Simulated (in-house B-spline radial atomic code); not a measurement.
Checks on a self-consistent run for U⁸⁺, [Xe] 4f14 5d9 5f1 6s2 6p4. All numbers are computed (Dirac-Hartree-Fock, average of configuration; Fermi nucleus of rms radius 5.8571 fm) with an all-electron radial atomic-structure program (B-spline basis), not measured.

```
orbital        q       ε (Eh)     <1/r>         <r²>  small-component weight
  1s1/2        2  -4283.34174   122.409  0.000262033                 0.12726
  2s1/2        2   -810.40094   30.9591   0.00385772                0.030014
  2p1/2        2   -780.63555   30.8797   0.00266436                0.030129
  2p3/2        4   -639.83443    22.776   0.00382628                0.025492
  3s1/2        2   -210.86085   11.2789     0.024908                0.010322
  3p1/2        2   -197.35536   11.1754    0.0224224                0.010266
  3p3/2        4   -164.57573   9.04245    0.0285091               0.0089212
  3d3/2        4   -143.27252   8.92484    0.0214598               0.0087751
  3d5/2        6   -136.67282   8.49311    0.0230815               0.0084345
  4s1/2        2    -58.53953   4.82224     0.115472               0.0037217
  4p1/2        2    -52.40736   4.71082     0.115368               0.0036214
  4p3/2        4    -43.74868   4.00243      0.14178               0.0031412
  4d3/2        4    -33.93640   3.81285     0.141717               0.0029161
  4d5/2        6    -32.33198   3.66227     0.150269               0.0027908
  5s1/2        2    -16.68181    2.1267     0.497358               0.0011738
  5p1/2        2    -14.17712    2.0181     0.540468                0.001085
  5p3/2        4    -12.09950   1.76549     0.657845               0.0009276
  4f5/2        6    -19.40810   3.38704      0.14391                0.002434
  4f7/2        8    -18.99551   3.33064     0.148112               0.0023826
  5d3/2      3.6     -8.31854   1.56535     0.811148              0.00075958
  5d5/2      5.4     -7.99699   1.51074      0.85882              0.00072172
  5f5/2  0.42857     -4.10558   1.12575      1.48502              0.00042514
  5f7/2  0.57143     -4.06543   1.10971      1.52179              0.00041527
  6s1/2        2     -5.63155   0.97482      2.09164              0.00034492
  6p1/2   1.3333     -4.78409  0.905065      2.40512               0.0003075
  6p3/2   2.6667     -4.29787  0.810863      2.87206              0.00026342
```

Electron-electron repulsion V_ee = 9647.4051 hartree.

Question: What total energy follows from the eigenvalues?

Answer: The eigenvalues count the repulsion twice, so E = Σqε - V_ee = -18387.427 - 9647.405 = -28034.832 hartree; the run printed -28034.832.

Question: Does the Dirac virial theorem hold?

Answer: For a point nucleus E = -2c²Σq·w, with w the small-component weight. Here Σq·w = 0.74575 and c = 137.0360, so the ratio E/(-2c²Σq·w) is 1.000934; the finite nucleus accounts for the departure from 1.

Question: What diamagnetic shielding (Lamb formula) and susceptibility (Langevin formula) do the radii give?

Answer: σ = (α²/3)Σq<1/r> = 782.183/(3·137.036²) = 13884 ppm, and χ = -0.79199×10⁻⁶·Σq<r²> = -26.79×10⁻⁶ cm³/mol with Σq<r²> = 33.827 bohr². Both are non-relativistic formulas without the paramagnetism of open shells; for so heavy an element the full relativistic shielding is larger by tens of per cent.

Run time: the calculation behind this took 1.7 s of wall time on one thread (processor not recorded).
